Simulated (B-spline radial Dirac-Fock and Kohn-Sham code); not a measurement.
Photoelectron lines of Pa at 261 eV

System: atomic protactinium, [Rn] 5f3 7s2 (not the ground configuration).

These are calculated numbers from a B-spline atomic structure program; the model is Dirac-Hartree-Slater photoionisation with all multipoles and Dirac-Fock thresholds. The asymmetry parameter β is from the dipole term alone. Kinetic energies are from the vacuum level. Open shells are spread statistically over j, without multiplet splitting.

The last column is dσ/dΩ = σ/(4π) · [1 − (β/2) P₂(cos θ)] at θ = 0° from the beam of unpolarised light.

| subshell | electrons | binding (eV) | kinetic (eV) | σ (kb) | β | dσ/dΩ (kb/sr) |
| --- | --- | --- | --- | --- | --- | --- |
| 5p1/2 | 2 | 248.3 | 12.68 | 151 | 1.71 | 1.75 |
| 5p3/2 | 4 | 198.6 | 62.43 | 265 | -0.52 | 26.6 |
| 5d3/2 | 4 | 101.4 | 159.6 | 97.7 | 0.26 | 6.78 |
| 5d5/2 | 6 | 93.99 | 167.0 | 145 | -0.34 | 13.5 |
| 5f5/2 | 1.29 | 2.04 | 259.0 | 16.1 | -0.57 | 1.65 |
| 5f7/2 | 1.71 | 1.50 | 259.5 | 23.3 | -0.48 | 2.30 |
| 6s | 2 | 50.10 | 210.9 | 23.1 | 1.05 | 0.876 |
| 6p1/2 | 2 | 29.99 | 231.0 | 18.1 | 0.06 | 1.40 |
| 6p3/2 | 4 | 21.94 | 239.1 | 50.2 | 0.00 | 4.00 |
| 7s | 2 | 4.74 | 256.3 | 2.37 | 1.17 | 0.0779 |

Branching ratios of the spin-orbit partners (statistical value in brackets): 5p 1.75 (2.00), 5d 1.48 (1.50), 5f 1.45 (1.33), 6p 2.77 (2.00).
